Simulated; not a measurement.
`Fc1cccnc1` + H₂ → pyridine + H–F  (hydrogenolysis of a C–F bond)

Isolated molecules relaxed with PBE0-D4/def2-TZVP; ΔE leaves out vibrations. CCSD(T)/CBS is the MP2 limit (def2-TZVPP, def2-QZVPP) plus CCSD(T) − MP2 in def2-TZVPP, frozen cores. This one scheme is used for every species. Functionals use def2-TZVPP.

| level | ΔE (kcal/mol) |
| --- | --- |
| r2SCAN0-D4 | -21.5 |
| BHLYP-D4 | -22.8 |

(1) What does CCSD(T)/CBS give? (Estimate.)

Largest T1 diagnostic among the species: 0.012.

Results:

(1) Computed: -24.8 kcal/mol. The listed levels differ from it by 3.3, 2.0 kcal/mol.

From BLYP to BHLYP (50 % exact exchange), in def2-TZVPP and without D4, ΔE moves by −3.6 kcal/mol. At CCSD(T), def2-SVP lies +4.4 kcal/mol from the extrapolated value and def2-TZVPP +1.1 kcal/mol. Leaving LDA and LC-ωPBE aside and taking each functional with its dispersion term where it has one, the values, not all of them listed here, spread over 4.9 kcal/mol, from PBE-QIDH to BLYP-D4. LDA lies +1.7 kcal/mol from PBE without D4.

CCSD(T)/CBS has its own doubt, a few kJ/mol and more with outer-core shells, so smaller differences from it don't rank the levels.

Wall times of runs on species here (2 to 11 atoms): CCSD(T)/def2-QZVPP single point (2 runs), 0.15 to 0.75 s each on 2 threads; CCSD(T)/def2-TZVPP single point (4 runs), 0.1 s to 4.4 min each on 2 to 4 threads. They ran on AMD EPYC 7B13 or Arm Neoverse N1 (where recorded). Some hosts were shared, so the times are rough. The program was a development build.
